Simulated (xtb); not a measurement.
technetium atom (Tc), sextet (GFN-xTB shapes and energies of metal compounds can be far from the true ones).

Input for xtb:
```
$ xtb mol.xyz --gfn 2 --uhf 5 --alpb water --json

# file mol.xyz
1

Tc     0.00000000     0.00000000     0.00000000
```

### Question
What does this run give for the total energy?

### Answer

The total energy comes out as -2.3770 Eh. The run fills the shells as 4d⁶5s¹, with the d electrons spread evenly over the five d orbitals, whereas the real atom's ground state is 4d⁵5s².
